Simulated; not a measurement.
Correlation energies from several functionals, in hartree. Species: Rn [Rn]; Mn2+ [Ar] 3d5; Re [Xe] 4f14 5d5 6s2; Tb63+ [He]; Be [He] 2s2. Method: non-relativistic Kohn-Sham, r2SCAN, spin-polarised, spherical densities, point nucleus; meta-GGA in the generalised Kohn-Sham scheme; computed with a radial shooting solver on a logarithmic mesh with Libxc functionals. Every spin shell is full or empty, so the densities are truly spherical. Functionals are evaluated on that one density, not self-consistently.

PW92: Rn -8.9915; Mn2+ -1.9773; Re -7.6665; Tb63+ -0.31297; Be -0.22430
VWN5: Rn -9.0270; Mn2+ -1.9874; Re -7.6988; Tb63+ -0.31353; Be -0.22504
PZ: Rn -9.0019; Mn2+ -1.9658; Re -7.6662; Tb63+ -0.31474; Be -0.22402
Chachiyo: Rn -8.8947; Mn2+ -1.9389; Re -7.5760; Tb63+ -0.31232; Be -0.21911
PBE: Rn -5.3257; Mn2+ -1.0075; Re -4.4760; Tb63+ -0.048194; Be -0.085823
P86: Rn -5.9846; Mn2+ -1.1383; Re -5.0403; Tb63+ -0.27871; Be -0.093620
PW91: Rn -5.7083; Mn2+ -1.1003; Re -4.8074; Tb63+ -0.078540; Be -0.094536
AM05: Rn -8.4812; Mn2+ -1.8149; Re -7.2150; Tb63+ -0.27257; Be -0.19653
OP (B88): Rn -4.5785; Mn2+ -0.99865; Re -3.8973; Tb63+ -0.083747; Be -0.099813
TPSS: Rn -5.3234; Mn2+ -1.0109; Re -4.4726; Tb63+ -0.049232; Be -0.087199
revTPSS: Rn -5.3689; Mn2+ -1.0282; Re -4.5136; Tb63+ -0.050969; Be -0.092748
SCAN: Rn -5.3419; Mn2+ -1.0018; Re -4.5350; Tb63+ -0.045899; Be -0.083018
r2SCAN: Rn -5.3618; Mn2+ -1.0084; Re -4.5516; Tb63+ -0.045899; Be -0.083186
B95: Rn -6.6058; Mn2+ -1.1928; Re -5.5403; Tb63+ -0.11324; Be -0.092969
Tao-Mo: Rn -5.2061; Mn2+ -0.95000; Re -4.3708; Tb63+ -0.033590; Be -0.064501

Cost: 5 timed runs behind this took 0.06 to 0.32 s of wall time each (median 0.16 s), on one thread (processor not recorded).
